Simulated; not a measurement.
Kinetic energies: the exact non-interacting value of the Kohn-Sham orbitals and orbital-free approximations, in hartree. Species: Tc [Kr] 4d5 5s2; Mc [Rn] 5f14 6d10 7s2 7p3; P [Ne] 3s2 3p3. Method: non-relativistic Kohn-Sham, exchange-only LDA, spin-polarised, spherical densities, point nucleus; computed with a radial shooting solver on a logarithmic mesh with Libxc functionals. Every spin shell is full or empty, so the densities are truly spherical. Functionals are evaluated on that one density, not self-consistently.

| functional | Tc | Mc | P |
|---|---|---|---|
| exact | 4198.37 | 43563.9 | 338.889 |
| Thomas-Fermi | 3966.0 | 41776 | 313.84 |
| von Weizsacker | 1833.1 | 13638 | 209.47 |
| TF + vW | 5799.1 | 55415 | 523.31 |
| TF + vW/9 | 4169.6 | 43292 | 337.11 |
| TF + vW/5 | 4332.6 | 44504 | 355.73 |
| LC94 | 4201.3 | 43579 | 339.44 |
| APBEK | 4204.0 | 43583 | 339.88 |
| revAPBEK | 4212.1 | 43632 | 341.14 |
| Thakkar | 4176.7 | 43182 | 338.79 |
| LKT | 5051.6 | 49611 | 444.86 |
| PG1 | 4870.3 | 48260 | 424.83 |
| DePristo-Kress | 4195.4 | 43473 | 339.05 |
| Ernzerhof | 4182.4 | 43367 | 339.29 |

Time and hardware: 3 timed runs behind this took 0.17 to 0.53 s of wall time each, on one thread (processor not recorded).
